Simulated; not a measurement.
Starting geometry of a relaxation: C3H9Ga (intended: SMILES CC[CH2][GaH2]), force-field geometry of the drawing.

```xyz
13

C     -0.9699     1.1719    -0.2249
C     -1.0018    -0.2716     0.2066
C      0.3119    -0.7699     0.7106
Ga     1.6601    -0.5880    -0.7666
H     -1.9815     1.3742    -0.6570
H     -0.7395     1.8751     0.5856
H     -0.2809     1.3131    -1.1028
H     -1.2914    -0.8778    -0.6693
H     -1.7211    -0.3391     1.0442
H      0.6591    -0.3346     1.6454
H      0.1999    -1.8732     0.8465
H      2.2968     0.9661    -0.8324
H      2.8582    -1.6461    -0.7860
```
Charge 0, spin multiplicity 1.

Method: PBE0/def2-TZVP, restricted.

After 22 energy evaluations the energy has fallen by 97.6 kJ/mol and the intended bonds are there. The end point (C1): minimum.

Final geometry:
```xyz
13

C     -0.9578     1.2799    -0.0145
C     -1.0124    -0.2368     0.0602
C      0.2805    -0.8465     0.5900
Ga     1.8749    -0.6031    -0.5534
H     -1.8983     1.7025    -0.3757
H     -0.7533     1.7142     0.9686
H     -0.1672     1.6144    -0.6955
H     -1.2332    -0.6381    -0.9351
H     -1.8553    -0.5319     0.6970
H      0.5083    -0.4608     1.5907
H      0.1738    -1.9323     0.7202
H      1.7185    -0.2116    -2.0731
H      3.3214    -0.8499     0.0205
```

Bonds are judged by distance (1.2 times the sum of covalent radii, 1.32 for bridging hydrogen, 1.5 where pieces are held stiffly; atoms across a flat four-ring of two O, N, S or halogen bridges, and doubly bridged s-block atoms, are not joined).
